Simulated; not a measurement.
Reactions of `O[SiH](O)S[SiH](O)F`.

Calculated with an electronic-structure code (gas phase, PBE0-D4/def2-TZVP geometries, no zero-point term in ΔE). CBS: MP2 limit from def2 TZ/QZ plus the TZ coupled-cluster correction, frozen cores. This one scheme is used for every species. Double bonds are as drawn, so ΔE can hold a change between cis and trans. DFT in def2-TZVPP. For Ge outer-core shells are correlated without core-valence functions, which leaves a few kJ/mol of doubt a bond. Scalar relativity is left out up to krypton. One conformer a species, not always the lowest.

| reaction | CCSD/CBS(def2) (kJ/mol) | MP2/CBS(def2) (kJ/mol) | ωB97M-V (kJ/mol) | CCSD(T)/CBS(def2) (kJ/mol) |
| --- | --- | --- | --- | --- |
| `O[SiH](O)S[SiH](O)F` + `C[SiH3]` → `O[SiH](F)[SiH3]` + `CS[SiH](O)O` | 145 | 158 | 153 | 147 |
| `O[SiH](O)S[SiH](O)F` + `O[SiH2]O[SiH2]Cl` → `O[SiH](O)S[SiH](O)Cl` + `O[SiH2]O[SiH2]F` | 8 | 7 | 11 | 8 |
| `O[SiH](O)S[SiH](O)F` + `Cl[SiH2][NH][GeH3]` → `O[SiH](O)[NH][GeH3]` + `O[SiH](F)S[SiH2]Cl` | 4 | 7 | 7 | 6 |
| `O[SiH](O)S[SiH](O)F` + `CC(O)F` → `O[C@@H](F)[Si@H](O)F` + `CS[SiH](O)O` | 145 | 151 | 144 | 145 |
| `O[SiH](O)S[SiH](O)F` + `[AlH3]` → `O[SiH](F)[AlH2]` + `O[SiH](O)S` | 94 | 109 | 104 | 97 |
| `O[SiH](O)S[SiH](O)F` + `C/C=N/CF` → `C[SiH](F)S[SiH](O)O` + `O/C=N/CF` | 89 | 90 | 78 | 88 |
| `O[SiH](O)S[SiH](O)F` + H₂S → `O[SiH](O)S` + `O[SiH](F)S` | 14 | 19 | 18 | 17 |
| `O[SiH](O)S[SiH](O)F` + `CO[SiH2]O[SiH](O)O` → `CO[SiH2]O[SiH](O)F` + `O[SiH](O)S[SiH](O)O` | -4 | -4 | -3 | -4 |
| `O[SiH](O)S[SiH](O)F` + `F[SiH3]` → `O[SiH](F)F` + `O[SiH](O)S[SiH3]` | -19 | -16 | -14 | -17 |
| `O[SiH](O)S[SiH](O)F` + H–F → `O[SiH](O)F` + `O[SiH](F)S` | -88 | -74 | -84 | -81 |

Largest T1 diagnostic: 0.013, for `O/C=N/CF`.

Wall times of runs on species here (2 to 15 atoms): PBE0-D4/def2-TZVPP single point (28 runs), 0.15 to 13 s each on 2 to 4 threads, plus one NVIDIA H100 GPU for 8 of the runs; PBE0-D4/def2-TZVP vibrational analysis (19 runs), 1.2 s to 5 min each on 2 to 4 threads. They ran on various AMD EPYC, Arm Neoverse and Intel Xeon processors (where recorded). Some hosts and some GPUs were shared, and the program was a development build.
